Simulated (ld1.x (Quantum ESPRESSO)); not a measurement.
# PBE ultrasoft dataset for Pb (Z = 82), scalar-relativistic all-electron reference.

```json
{"Element": "lead (Pb)", "Generator": "ld1.x (Quantum ESPRESSO) 7.5", "Type": "ultrasoft", "Functional": "PBE", "Relativity": "scalar-relativistic", "Frozen core": "[Xe] 4f14 5d10", "Valence charge": "4", "Reference configuration": "6s2 6p2", "Partial waves": "6s (bound): rcut 1.55, rcutus 1.85 bohr; 6s channel at 0.6 Ry: rcut 1.55, rcutus 1.85 bohr; 6p (bound): rcut 1.85, rcutus 2.10 bohr; 6p channel at 0.1 Ry: rcut 1.85, rcutus 2.10 bohr", "Local potential": "all-electron potential smoothed inside 1.55 bohr (lloc = -1)", "Core correction": "Bessel-smoothed model core, default radius (core density twice the valence density)", "Augmentation charge": "PSQ, radius 1.75 bohr"}
```

(1) Does the generator finish with these settings?

Answers

(1) No. ld1.x (Quantum ESPRESSO) 7.5 stopped with "chargeps: negative rho": the spherical valence density built from the smooth waves and the augmentation charge turned negative at some radius.

Run time: the run behind this lasted 0.22 s of wall time on one thread (processor not recorded).
